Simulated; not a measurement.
Program: an electronic-structure code. Geometries: PBE0-D4/def2-TZVP. ΔE: electronic, gas phase. CBS: MP2 limit from def2 TZ/QZ plus the TZ coupled-cluster correction, frozen cores. DFT in def2-TZVPP. B3LYP here is the variant with VWN-RPA as its local correlation; programs differ in this. One conformer a species, not always the lowest.

Reaction (substitution at a C–Al bond): `CC[BH][AlH][CH3]` + `NB(O)O[SiH3]` → `COB(N)O[SiH3]` + `CC[BH][AlH2]`

```json
{"level": "B3LYP-D4", "ΔE (kJ/mol)": "79.6", "difference from CCSD(T)/CBS": "-10.5"}
{"level": "B2PLYP", "ΔE (kJ/mol)": "86.3", "difference from CCSD(T)/CBS": "-3.8"}
{"level": "r2SCAN", "ΔE (kJ/mol)": "89.3", "difference from CCSD(T)/CBS": "-0.8"}
{"level": "PBE0", "ΔE (kJ/mol)": "87.7", "difference from CCSD(T)/CBS": "-2.4"}
{"level": "HF/def2-TZVPP", "ΔE (kJ/mol)": "72.0", "difference from CCSD(T)/CBS": "-18.1"}
{"level": "MP2/def2-TZVPP", "ΔE (kJ/mol)": "95.2", "difference from CCSD(T)/CBS": "5.1"}
{"level": "CCSD/def2-TZVPP", "ΔE (kJ/mol)": "85.8", "difference from CCSD(T)/CBS": "-4.3"}
{"level": "CCSD(T)/def2-TZVPP", "ΔE (kJ/mol)": "87.1", "difference from CCSD(T)/CBS": "-3.0"}
{"level": "SCS-MP2/def2-QZVPP", "ΔE (kJ/mol)": "88.9", "difference from CCSD(T)/CBS": "-1.2"}
{"level": "HF/CBS(def2)", "ΔE (kJ/mol)": "71.7", "difference from CCSD(T)/CBS": "-18.4"}
{"level": "CCSD(T)/CBS", "ΔE (kJ/mol)": "90.1", "difference from CCSD(T)/CBS": "0"}
```

Largest T1 diagnostic among the species: 0.011.

In def2-TZVPP, CCSD(T) changes the Hartree–Fock value by +15.1 kJ/mol (the triples alone add +1.3 kJ/mol) and MP2 changes it by +23.2 kJ/mol.

CCSD(T)/CBS has its own doubt, a few kJ/mol and more with outer-core shells, so smaller differences from it don't rank the levels.

Wall-clock times of runs on species here (11 to 15 atoms): PBE0-D4/def2-TZVPP single point (4 runs), 2.7 to 4.1 s each on 2 to 4 threads, plus one NVIDIA H100 GPU for one of the runs; CCSD(T)/def2-TZVPP single point (4 runs), 6.5 s to 19 min each on 2 to 4 threads, plus one NVIDIA H100 GPU for one of the runs. They ran on various AMD EPYC, Arm Neoverse and Intel Xeon processors. The hosts and some GPUs were shared with other jobs. The program was a development build.
